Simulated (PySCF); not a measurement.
Cartesian coordinates (Å):
```xyz
12

N     -1.7953    -0.6962    -0.0538
Si    -0.6996    -0.0449     1.1225
Si     1.1142     0.8205    -0.0778
N      1.5451    -0.4165    -1.1952
H     -2.1771    -0.0766    -0.7521
H     -2.5033    -1.3459     0.2529
H     -1.2758     0.9964     2.0314
H     -0.2878    -1.1865     1.9845
H      2.2712     1.1350     0.8070
H      0.7205     2.1254    -0.7034
H      2.2728    -0.2895    -1.8790
H      0.8150    -1.0212    -1.5371
```
Charge 0, multiplicity 1.

What is the computed HOMO, HOMO–LUMO gap, total energy, S1 oscillator strength and dipole moment (PySCF 2.14.0 with PBE0-D4/def2-TZVP)?


```yaml
HOMO: -7.08 eV
HOMO–LUMO gap: 6.94 eV
total_energy: -18858.68 eV
S1 oscillator strength: 0.010
dipole_moment: 2.00 D
```
